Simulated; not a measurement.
Isolated molecules relaxed with PBE0-D4/def2-TZVP; ΔE leaves out vibrations. CCSD(T)/CBS adds triple-zeta CCSD(T) − MP2 to the extrapolated MP2 energy (def2 sets, frozen cores). This one scheme is used for every species. Functionals use def2-TZVPP. One conformer a species, not always the lowest.

Consider the silylene formation by 1,1-elimination: `O[C@@H](F)[Si@H](O)F` → `OC(F)F` + `O[SiH]`.

```tsv
species	BHLYP-D4 energy (Eh)
`O[C@@H](F)[Si@H](O)F`	-680.28033
`OC(F)F`	-314.23727
`O[SiH]`	-365.91398
```

**Question.** Work out ΔE.

**Answer.** ΔE = (-314.23727) + (-365.91398) − (-680.28033) = 0.12908 Eh = +338.9 kJ/mol. CCSD(T)/CBS gives +336.9 kJ/mol.

Largest T1 diagnostic among the species: 0.016.

In def2-TZVPP, CCSD(T) changes the Hartree–Fock value by +9.8 kJ/mol (the triples alone add +1.0 kJ/mol) and MP2 changes it by +30.8 kJ/mol. From BLYP to BHLYP (50 % exact exchange), in def2-TZVPP and without D4, ΔE moves by +31.9 kJ/mol.

Wall times of runs on species here: PBE0-D4/def2-TZVP vibrational analysis (3 runs), 6 s to 1.9 min each. They ran on 2 to 4 threads of Arm Neoverse V2 (where recorded). Some shared hosts; development build.
